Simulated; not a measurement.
S+, configuration [Ne] 3s1 3p4 (not the ground configuration). Calculated with a radial shooting solver on a logarithmic mesh with Libxc functionals: Dirac Kohn-Sham, RPBE, spin-unpolarised, spherical densities, finite nucleus; open shells are shared between the two j in proportion to 2j + 1; Fermi nuclear charge, rms radius 3.2611 fm.

Normalised radial functions P(r) = r R(r) (large component), r in bohr:

| r | 2p3/2 | 3p1/2 | 3p3/2 |
|---|---|---|---|
| 0.006027 | 0.0045 | 0.0015 | 0.0013 |
| 0.007848 | 0.0076 | 0.0024 | 0.0022 |
| 0.01022 | 0.0126 | 0.0040 | 0.0037 |
| 0.01331 | 0.0208 | 0.0065 | 0.0061 |
| 0.01733 | 0.0342 | 0.0105 | 0.0100 |
| 0.02256 | 0.0555 | 0.0170 | 0.0163 |
| 0.02938 | 0.0892 | 0.0270 | 0.0262 |
| 0.03795 | 0.1392 | 0.0419 | 0.0408 |
| 0.04941 | 0.2160 | 0.0646 | 0.0633 |
| 0.06434 | 0.3271 | 0.0972 | 0.0955 |
| 0.08378 | 0.4799 | 0.1416 | 0.1396 |
| 0.1091 | 0.6770 | 0.1977 | 0.1956 |
| 0.1421 | 0.9093 | 0.2613 | 0.2592 |
| 0.185 | 1.1499 | 0.3214 | 0.3198 |
| 0.2409 | 1.3507 | 0.3583 | 0.3575 |
| 0.3136 | 1.4479 | 0.3443 | 0.3448 |
| 0.4051 | 1.3927 | 0.2564 | 0.2586 |
| 0.5276 | 1.1718 | 0.0765 | 0.0804 |
| 0.6869 | 0.8363 | -0.1783 | -0.1734 |
| 0.8945 | 0.4875 | -0.4564 | -0.4515 |
| 1.165 | 0.2228 | -0.6842 | -0.6805 |
| 1.517 | 0.0750 | -0.7807 | -0.7793 |
| 1.975 | 0.0170 | -0.7063 | -0.7071 |
| 2.572 | 0.0023 | -0.5048 | -0.5070 |
| 3.348 | 0.0002 | -0.2821 | -0.2843 |
| 4.325 | 0.0000 | -0.1242 | -0.1257 |
| 5.632 | 0.0000 | -0.0366 | -0.0372 |
| 7.334 | 0.0000 | -0.0067 | -0.0068 |
| 9.55 | 0.0000 | -0.0007 | -0.0007 |
| 12.43 | 0.0000 | 0.0000 | 0.0000 |

2p3/2: eigenvalue -169.19 eV, 0 radial nodes, <r> = 0.443 bohr, 90 % of the charge inside 0.737 bohr. 3p1/2: eigenvalue -17.423 eV, 1 radial node at r = 0.575 bohr, <r> = 1.87 bohr, 90 % of the charge inside 2.89 bohr. 3p3/2: eigenvalue -17.323 eV, 1 radial node at r = 0.578 bohr, <r> = 1.88 bohr, 90 % of the charge inside 2.90 bohr.

Run time: the calculation behind this took 0.08 s of wall time on one thread (processor not recorded).
